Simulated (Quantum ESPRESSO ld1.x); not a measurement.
The run below uses ld1.x (Quantum ESPRESSO 7.5).

```
 &input
    atom='Cf',
    iswitch=1,
    rel=1,
    lsd=1,
    dft='SLA-VWN',
    config='[Hg] 6p2 7s0 5f0 6d0',
    verbosity='high',
    prefix='ld1',
    max_out_wfc=37,
    file_charge='ld1.rho',
 /
```

Command: `OMP_NUM_THREADS=1 ld1.x < ld1.in > ld1.out`

Output:

```
     Program LD1 v.7.5 starts

     --------------------------- All-electron run ----------------------------

     scalar relativistic calculation

     atomic number is 98.00
     dft =SLA-VWN   lsd =1 sic =0 latt =0  beta=0.20 tr2=1.0E-14
     Exchange-correlation= SLA-VWN
                           (   1   2   0   0   0   0   0)
     mesh =2149 r(mesh) =  99.38811 a.u. xmin = -8.00 dx = 0.00800
     1 Ry =  13.60569312 eV, c = 137.03599908

     n l     nl                  e(Ry)          e(Ha)          e(eV)
     1 0     1S 1( 1.00)  -10000.759163116   -5000.379581558-136067.2601703
     2 0     2S 1( 1.00)   -1936.383768136    -968.191884068 -26345.8433176
     2 1     2P 1( 3.00)   -1572.423471440    -786.211735720 -21393.9112118
     3 0     3S 1( 1.00)    -516.905044018    -258.452522009  -7032.8514026
     3 1     3P 1( 3.00)    -417.478625976    -208.739312988  -5680.0860704
     4 0     4S 1( 1.00)    -154.124826633     -77.062413316  -2096.9750938
     4 1     4P 1( 3.00)    -121.709833925     -60.854916963  -1655.9466504
     3 2     3D 1( 5.00)    -340.114388080    -170.057194040  -4627.4919909
     5 0     5S 1( 1.00)     -53.098808865     -26.549404432   -722.4460986
     5 1     5P 1( 3.00)     -42.448003093     -21.224001547   -577.5345038
     4 2     4D 1( 5.00)     -92.256081408     -46.128040704  -1255.2079324
     6 0     6S 1( 1.00)     -24.075517709     -12.037758855   -327.5641057
     5 2     5D 1( 5.00)     -31.992609382     -15.996304691   -435.2816255
     4 3     4F 1( 7.00)     -62.151284971     -31.075642486   -845.6113105
     6 1     6P 1( 2.00)     -20.326220065     -10.163110033   -276.5523126
     7 0     7S 1( 0.00)     -13.810416790      -6.905208395   -187.9002927
     5 3     5F 1( 0.00)     -21.772936787     -10.886468394   -296.2358963
     6 2     6D 1( 0.00)     -16.367434192      -8.183717096   -222.6902868
     1 0     1S 2( 1.00)  -10000.743352892   -5000.371676446-136067.0450613
     2 0     2S 2( 1.00)   -1936.374686673    -968.187343336 -26345.7197580
     2 1     2P 2( 3.00)   -1572.411319063    -786.205659531 -21393.7458703
     3 0     3S 2( 1.00)    -516.894966984    -258.447483492  -7032.7142976
     3 1     3P 2( 3.00)    -417.467850987    -208.733925493  -5679.9394692
     4 0     4S 2( 1.00)    -154.110308062     -77.055154031  -2096.7775586
     4 1     4P 2( 3.00)    -121.694325187     -60.847162593  -1655.7356433
     3 2     3D 2( 5.00)    -340.104208641    -170.052104321  -4627.3534926
     5 0     5S 2( 1.00)     -53.065311346     -26.532655673   -721.9903417
     5 1     5P 2( 3.00)     -42.409488527     -21.204744264   -577.0104864
     4 2     4D 2( 5.00)     -92.239657865     -46.119828932  -1254.9844787
     6 0     6S 2( 1.00)     -23.895122075     -11.947561037   -325.1096981
     5 2     5D 2( 5.00)     -31.938576896     -15.969288448   -434.5464760
     4 3     4F 2( 7.00)     -62.135023796     -31.067511898   -845.3900660
     6 1     6P 2( 0.00)     -20.119972361     -10.059986181   -273.7461696
     7 0     7S 2( 0.00)     -13.688519918      -6.844259959   -186.2418013
     5 3     5F 2( 0.00)     -21.681525597     -10.840762799   -294.9921837
     6 2     6D 2( 0.00)     -16.164291455      -8.082145727   -219.9263891

     final scf error:  2.6E-15 reached in  26 iterations

     Etot =  -65708.212263 Ry,  -32854.106132 Ha, -894005.771712 eV
     Total magnetization:    2.00 Bohr mag.

     Ekin =   79825.471596 Ry,   39912.735798 Ha, 1086080.869929 eV
     Encl = -166720.848893 Ry,  -83360.424446 Ha,-2268352.707239 eV
     Eh   =   22188.882028 Ry,   11094.441014 Ha,  301895.119615 eV
     Exc  =   -1001.716994 Ry,    -500.858497 Ha,  -13629.054017 eV

     normalization and overlap integrals

     s(1S/1S) =  1.000000  <r> =   0.0124  <r2> =    0.0002  r(max) =   0.0072
     s(1S/2S) = -0.063750
     s(1S/3S) = -0.027703
     s(1S/4S) = -0.014225
     s(1S/5S) = -0.007476
     s(1S/6S) = -0.004129
     s(1S/7S) = -0.002726
     s(2S/2S) =  1.000000  <r> =   0.0519  <r2> =    0.0032  r(max) =   0.0438
     s(2S/3S) = -0.018500
     s(2S/4S) = -0.009020
     s(2S/5S) = -0.004680
     s(2S/6S) = -0.002576
     s(2S/7S) = -0.001699
     s(2P/2P) =  1.000000  <r> =   0.0494  <r2> =    0.0030  r(max) =   0.0382
     s(2P/3P) = -0.013619
     s(2P/4P) = -0.006352
     s(2P/5P) = -0.003208
     s(2P/6P) = -0.001781
     s(3S/3S) =  1.000000  <r> =   0.1342  <r2> =    0.0207  r(max) =   0.1238
     s(3S/4S) = -0.006751
     s(3S/5S) = -0.003356
     s(3S/6S) = -0.001827
     s(3S/7S) = -0.001201
     s(3P/3P) =  1.000000  <r> =   0.1401  <r2> =    0.0228  r(max) =   0.1289
     s(3P/4P) = -0.005455
     s(3P/5P) = -0.002638
     s(3P/6P) = -0.001450
     s(4S/4S) =  1.000000  <r> =   0.2884  <r2> =    0.0939  r(max) =   0.2756
     s(4S/5S) = -0.002496
     s(4S/6S) = -0.001316
     s(4S/7S) = -0.000856
     s(4P/4P) =  1.000000  <r> =   0.3137  <r2> =    0.1117  r(max) =   0.2985
     s(4P/5P) = -0.002014
     s(4P/6P) = -0.001071
     s(3D/3D) =  1.000000  <r> =   0.1278  <r2> =    0.0191  r(max) =   0.1055
     s(3D/4D) = -0.004011
     s(3D/5D) = -0.001792
     s(3D/6D) = -0.000996
     s(5S/5S) =  1.000000  <r> =   0.5805  <r2> =    0.3761  r(max) =   0.5571
     s(5S/6S) = -0.000915
     s(5S/7S) = -0.000576
     s(5P/5P) =  1.000000  <r> =   0.6500  <r2> =    0.4728  r(max) =   0.6232
     s(5P/6P) = -0.000740
     s(4D/4D) =  1.000000  <r> =   0.3240  <r2> =    0.1206  r(max) =   0.3009
     s(4D/5D) = -0.001537
     s(4D/6D) = -0.000827
     s(6S/6S) =  1.000000  <r> =   1.0950  <r2> =    1.3271  r(max) =   1.0736
     s(6S/7S) = -0.000398
     s(5D/5D) =  1.000000  <r> =   0.7289  <r2> =    0.5986  r(max) =   0.6859
     s(5D/6D) = -0.000569
     s(4F/4F) =  1.000000  <r> =   0.3140  <r2> =    0.1145  r(max) =   0.2564
     s(4F/5F) = -0.000995
     s(6P/6P) =  1.000000  <r> =   1.2281  <r2> =    1.6713  r(max) =   1.2105
     s(7S/7S) =  1.000000  <r> =   1.8036  <r2> =    3.6025  r(max) =   1.8646
     s(5F/5F) =  1.000000  <r> =   0.8550  <r2> =    0.8324  r(max) =   0.7796
     s(6D/6D) =  1.000000  <r> =   1.3976  <r2> =    2.1740  r(max) =   1.3868
     s(1S/1S) =  1.000000  <r> =   0.0124  <r2> =    0.0002  r(max) =   0.0072
     s(1S/2S) = -0.063750
     s(1S/3S) = -0.027703
     s(1S/4S) = -0.014225
     s(1S/5S) = -0.007476
     s(1S/6S) = -0.004154
     s(1S/7S) = -0.002697
     s(2S/2S) =  1.000000  <r> =   0.0519  <r2> =    0.0032  r(max) =   0.0438
     s(2S/3S) = -0.018500
     s(2S/4S) = -0.009020
     s(2S/5S) = -0.004681
     s(2S/6S) = -0.002592
     s(2S/7S) = -0.001680
     s(2P/2P) =  1.000000  <r> =   0.0494  <r2> =    0.0030  r(max) =   0.0382
     s(2P/3P) = -0.013619
     s(2P/4P) = -0.006352
     s(2P/5P) = -0.003209
     s(2P/6P) = -0.001787
     s(3S/3S) =  1.000000  <r> =   0.1342  <r2> =    0.0207  r(max) =   0.1238
     s(3S/4S) = -0.006751
     s(3S/5S) = -0.003356
     s(3S/6S) = -0.001838
     s(3S/7S) = -0.001187
     s(3P/3P) =  1.000000  <r> =   0.1401  <r2> =    0.0228  r(max) =   0.1289
     s(3P/4P) = -0.005455
     s(3P/5P) = -0.002640
     s(3P/6P) = -0.001454
     s(4S/4S) =  1.000000  <r> =   0.2884  <r2> =    0.0939  r(max) =   0.2756
     s(4S/5S) = -0.002497
     s(4S/6S) = -0.001324
     s(4S/7S) = -0.000847
     s(4P/4P) =  1.000000  <r> =   0.3137  <r2> =    0.1117  r(max) =   0.2985
     s(4P/5P) = -0.002015
     s(4P/6P) = -0.001074
     s(3D/3D) =  1.000000  <r> =   0.1278  <r2> =    0.0191  r(max) =   0.1055
     s(3D/4D) = -0.004011
     s(3D/5D) = -0.001795
     s(3D/6D) = -0.000992
     s(5S/5S) =  1.000000  <r> =   0.5803  <r2> =    0.3759  r(max) =   0.5571
     s(5S/6S) = -0.000920
     s(5S/7S) = -0.000570
     s(5P/5P) =  1.000000  <r> =   0.6495  <r2> =    0.4720  r(max) =   0.6232
     s(5P/6P) = -0.000743
     s(4D/4D) =  1.000000  <r> =   0.3240  <r2> =    0.1206  r(max) =   0.3009
     s(4D/5D) = -0.001540
     s(4D/6D) = -0.000823
     s(6S/6S) =  1.000000  <r> =   1.0917  <r2> =    1.3200  r(max) =   1.0736
     s(6S/7S) = -0.000397
     s(5D/5D) =  1.000000  <r> =   0.7274  <r2> =    0.5958  r(max) =   0.6859
     s(5D/6D) = -0.000567
     s(4F/4F) =  1.000000  <r> =   0.3140  <r2> =    0.1145  r(max) =   0.2564
     s(4F/5F) = -0.001001
     s(6P/6P) =  1.000000  <r> =   1.2268  <r2> =    1.6690  r(max) =   1.2105
     s(7S/7S) =  1.000000  <r> =   1.8151  <r2> =    3.6456  r(max) =   1.8646
     s(5F/5F) =  1.000000  <r> =   0.8505  <r2> =    0.8236  r(max) =   0.7734
     s(6D/6D) =  1.000000  <r> =   1.4016  <r2> =    2.1868  r(max) =   1.3868

     ------------------------ End of All-electron run ------------------------
```

Run on one thread of a shared host, so times are rough (Intel(R) Xeon(R) Processor @ 2.60GHz): 1 s of CPU time, 1.1 s wall, 26 iterations on 2149 mesh points.
